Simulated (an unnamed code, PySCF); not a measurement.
Gas-phase reaction 2 R1 → P1, each structure at its B3LYP-D3(BJ)/def2-TZVP stationary point, reached from a drawn start (curvature not checked).
P1, H4O2 (SMILES O.O) (charge 0, multiplicity 1, Z-matrix in Å and degrees):
```
O
H 1 0.9636
H 1 0.9636 2 105.71
H 1 1.9311 2 109.18 3 117.43
O 4 0.9707 1 172.63 2 -57.07
H 5 0.9616 4 105.40 1 179.54
```
R1, H2O (SMILES O) (charge 0, multiplicity 1):
```xyz
3

O      0.0000     0.0000     0.3896
H      0.0000     0.7650    -0.1949
H      0.0000    -0.7650    -0.1949
```

P less R. No zero-point or thermal terms. One arrangement of each flexible species, with no search for the lowest. No counterpoise correction.

Correlated levels freeze the cores.

Codes used: unnamed code (Gaussian basis) for Hartree–Fock, density functionals and correlated methods; PySCF for the D3/D4 terms. All values are computed, each at the level named.

| level | reaction energy (kcal/mol) |
|---|---|
| HF/aug-cc-pVQZ | -3.36 |
| PBE/def2-TZVPPD | -5.07 |
| r2SCAN/def2-TZVPPD | -5.17 |
| PBE0-D4/def2-TZVPPD | -5.29 |
| BHLYP-D4/def2-TZVPPD | -5.29 |
| CAM-B3LYP-D4/def2-TZVPPD | -5.58 |
| wB97M-V/def2-TZVPPD | … |
| SCS-MP2/aug-cc-pVTZ | … |
| SCS-MP2/aug-cc-pVQZ | … |

Problem. What belongs in the gaps?

Solution. 
- wB97M-V/def2-TZVPPD, reaction energy (kcal/mol): -4.99
- SCS-MP2/aug-cc-pVTZ, reaction energy (kcal/mol): -4.73
- SCS-MP2/aug-cc-pVQZ, reaction energy (kcal/mol): -4.63

The unnamed code is an electronic-structure program.
